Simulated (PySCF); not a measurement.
Compound: C3H3Br.
Geometry (PBE0-D3(BJ)/def2-SVP, Å), atoms numbered from 1 in this order:
```xyz
7
C3H3Br angstrom
C     -1.366   -0.189   -0.022
C     -0.062   -0.097   -0.035
C      1.239   -0.002   -0.047
Br     2.154    1.552    0.522
H     -1.965    0.109   -0.890
H     -1.899   -0.569    0.857
H      1.900   -0.804   -0.383
```

A calculation gives these core lines: C 1s: 290.84 (area 1), 291.01 (area 1), 291.77 (area 1) eV.

Theory: PySCF, delta-SCF UKS SCAN, pcX-2 on the ionised atom, pcseg-1 elsewhere, spin-free X2C. Geometry: PBE0-D3(BJ)/def2-SVP; no solvent, vibrations or thermal averaging.

(1) Assign the C 1s lines to atoms.

Answers

(1) 290.84 eV: C2 (central carbon of cumulated double bonds); 291.01 eV: C1 (outer carbon of cumulated double bonds); 291.77 eV: C3 (outer carbon of cumulated double bonds). The listed C 1s values span 0.93 eV, from C2 (bonded to 2 C (double bond)) to C3 (bonded to Br, C (double bond) and H). The widest gap between neighbouring values is 0.76 eV, between 291.01 and 291.77 eV. Summing the Pauling electronegativity differences to the bonded atoms, each weighted by its formal bond order, gives 0.00 for the lowest site and +0.06 for the highest; no listed site has a larger sum than the highest. The smallest sum, -0.70, belongs to C1, 0.17 eV above the lowest.

Bonded neighbours of each site: C1: C (double bond) and 2 H; C2: 2 C (double bond); C3: Br, C (double bond) and H.

Problem. Which photon energy gives electrons from C 1s of C2 a kinetic energy of 200 eV, and what is their de Broglie wavelength?

Solution. hν = 290.84 + 200 = 490.84 eV, recoil neglected; λ = 12.264 Å/√(E/eV) = 0.87 Å.

The unrestricted hole states depart most from a pure doublet (⟨S²⟩ = 0.75; over 0.85 named) for C 1s of C2 (0.89), which makes this value less certain. No level of bromine is listed.

Hardware: one thread, Arm Neoverse V1, no GPU (shared host). Cost: 9.9 s wall.
